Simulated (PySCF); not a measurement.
Isomers of C7H11FO, one GFN2-xTB conformer each. Single-point energies are computed at PBE0/pcSseg-1 (PySCF, gas phase, no added dispersion term), electronic only.

Question: Rank them by PBE0/pcSseg-1 energy, lowest first (kJ/mol).
A. `[CH:1]#[C:2][CH2:3][C@@:4]([CH3:5])([CH2:6][F:7])[O:8][CH3:9]` with C2–C3–C4–C5 -55°, C3–C4–C6–F7 48°, C3–C4–O8–C9 -68°
B. `[OH:1][CH2:2][C@@H:3]1[C@H:4]2[CH2:5][C@H:6]([CH2:7]2)[C@H:8]1[F:9]` with H–O1–C2–C3 52°, O1–C2–C3–C4 165°
C. `[CH3:1]/[CH:2]=[C:3](\[C:4](=[O:5])[F:6])[CH:7]([CH3:8])[CH3:9]` with C2–C3–C4–O5 -7°, C2–C3–C7–C8 103°
D. `[CH3:1][C@:2]1([CH2:3][F:4])[CH2:5][CH2:6][CH2:7][C:8]1=[O:9]` with C1–C2–C3–F4 -176°, C1–C2–C5–C6 -144°, C2–C5–C6–C7 35°, C5–C6–C7–C8 -32°, C6–C7–C8–O9 -164°

Answer: D (0.0), C (12.6), B (119.6), A (263.9).

As drawn, the lowest has a C=O bond and a quaternary carbon, which the highest lacks; the highest has a C≡C bond, which the lowest lacks. GFN2-xTB itself gives, in the same order: 0.0, 67.6, 70.7, 228.0. Both levels put the same isomer lowest; measured from each level's own lowest isomer, the values differ by up to 55.0 kJ/mol (C/C=C(\C(=O)F)C(C)C: 67.6 against 12.6).

Q: Which frontier levels, dipoles and rotational constants go with these structures?

A: 
| SMILES | HOMO (eV, PBE0/pcSseg-1) | LUMO (eV) | dipole (D) | A, B, C (MHz) |
| --- | --- | --- | --- | --- |
| C[C@]1(CF)CCCC1=O | -7.12 | -0.64 | 2.87 | 1784, 1676, 1448 |
| C/C=C(\C(=O)F)C(C)C | -7.82 | -1.67 | 3.44 | 1955, 1407, 931.4 |
| OC[C@@H]1[C@H]2C[C@H](C2)[C@H]1F | -7.82 | 1.36 | 2.13 | 2505, 1477, 1135 |
| C#CC[C@@](C)(CF)OC | -7.35 | 1.08 | 0.62 | 2266, 1225, 1061 |

Cost: 4 timed runs behind this (PBE0/pcSseg-1 NMR shielding; inputs of 20 atoms) needed 37 to 57 s of wall time each, on one thread of Arm Neoverse V1 (where recorded). Some hosts were shared, so the times are rough.
